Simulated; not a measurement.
Problem. Successive ionisation energies (eV) of one element, from differences of total energies of ions in their ground configurations, starting at charge 66: 7545.4, 7706.9, 8475.8, 8617.0, 8754.7, 8952.7, 9096.7, 9237.2, 10147.4, 10309.8, 22576, 22960, 23332, 23884, 24278, 24660, 27556, 27967, 111331, 113073. Method: scalar-relativistic Kohn-Sham, r2SCAN, spin-polarised, spherical densities, finite nucleus; open shells are filled with parallel spins first (spin-orbit coupling, left out, can overturn this in heavy ions); meta-GGA in the generalised Kohn-Sham scheme; Fermi nuclear charge, rms radius 5.6915 fm; computed with a radial shooting solver on a logarithmic mesh with Libxc functionals. Which element is it?

Solution. Radon (Z = 86). The first species listed is Rn66+ in [Ar] 3d2, the last Rn85+ in 1s1.

Cost: 20 timed runs behind this needed 0.03 to 0.11 s of wall time each (median 0.07 s), on one thread (processor not recorded).
